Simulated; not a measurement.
Reactions of `CCCCCCCCC`.

Computed with an electronic-structure code on PBE0-D4/def2-TZVP structures; ΔE is electronic, products minus reactants. CCSD(T)/CBS is the MP2 limit (def2-TZVPP, def2-QZVPP) plus CCSD(T) − MP2 in def2-TZVPP, frozen cores. This one scheme is used for every species. Elements past krypton have def2 core potentials. For Te outer-core shells are correlated without core-valence functions, which leaves a few kJ/mol of doubt a bond. One conformer a species, not always the lowest.

(1) Order these by ΔE at CCSD(T)/CBS, lowest first. (Best estimate.)
A. `CCCCCCCCC` + `CCCCS` → `CCCCSCCCC` + `CCCCC`
B. `CCCCCCCCC` + `CBC=S` → `CB(C)C=S` + `CCCCCCCC`
C. `CCCCCCCCC` + `[AlH2][SH]` → `CCC[S][AlH2]` + `CCCCCC`
D. `CCCCCCCCC` + `CCCCO` → `CCCCOCCCC` + `CCCCC`
E. `CCCCCCCCC` + `[SiH3][SiH2][TeH]` → `C[Te][SiH2][SiH3]` + `CCCCCCCC`
F. `CCCCCCCCC` + H₂ → `CCCCCCC` + `CC`

Largest T1 diagnostic: 0.019, for `CBC=S`.

Results:

(1) F (-69.0 kJ/mol), B (-60.2 kJ/mol), E (-19.5 kJ/mol), A (-7.8 kJ/mol), C (+6.1 kJ/mol), D (+26.8 kJ/mol).

Wall-clock times of runs on species here: CCSD(T)/def2-TZVPP single point (17 runs), 0.1 s to 18 min each. They ran on 2 to 6 threads of various AMD EPYC and Arm Neoverse processors (where recorded), plus one NVIDIA H100 GPU for 7 of the runs. Some shared hosts and GPUs; development build.
